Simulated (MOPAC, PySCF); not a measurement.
[Mo(F)3(CH3)3], neutral singlet in the gas phase. 

Z-matrix (Å, degrees):
```
Mo
F 1 1.8700
F 1 1.8701 2 94.23
F 1 1.8701 2 94.23 3 -94.49
C 1 2.1599 2 133.30 4 -74.77
H 5 1.1019 1 119.18 2 -97.04
H 5 1.1116 6 110.75 1 -121.06
H 5 1.1124 6 110.56 7 -119.76
C 1 2.1600 2 131.51 4 169.56
H 9 1.1019 1 119.18 2 97.48
H 9 1.1115 10 110.76 6 -89.57
H 9 1.1125 10 110.55 11 -119.76
C 1 2.1605 2 76.11 4 -131.83
H 13 1.1020 1 119.15 2 -179.39
H 13 1.1116 14 110.72 10 -89.52
H 13 1.1125 14 110.53 15 -119.74
```
Charge 0, multiplicity 1.

All levels are single points at this geometry (BP86-D3(BJ)/def2-SVP); Pople sets use spherical d functions. Orbital energies aren't observables, and empty levels follow the basis.

```csv
level,HOMO (eV),LUMO (eV),gap (eV),dipole (D),"vertical IE, Delta-SCF (eV)"
B3LYP-D3(BJ)/def2-TZVP in PySCF,-8.41,-3.79,4.62,3.40,–
PBE-D3(BJ)/def2-TZVP in PySCF,-7.17,-4.38,2.79,2.80,–
TPSSh-D3(BJ)/def2-TZVP in PySCF,-7.82,-3.96,3.86,3.15,–
B3LYP/LANL2DZ in PySCF,-8.54,-4.09,4.45,4.33,–
BP86/6-31G* (LANL2DZ on Mo) in PySCF,-7.06,-4.32,2.74,2.64,–
M06-2X/6-31G* (LANL2DZ on Mo) in PySCF,-9.88,-2.63,7.25,3.83,–
SVWN5/6-31G* (LANL2DZ on Mo) in PySCF,-7.06,-4.41,2.65,2.73,–
AM1 in MOPAC,-11.36,-1.48,9.88,2.38,–
PM6 in MOPAC,-10.39,-0.33,10.06,3.24,–
```
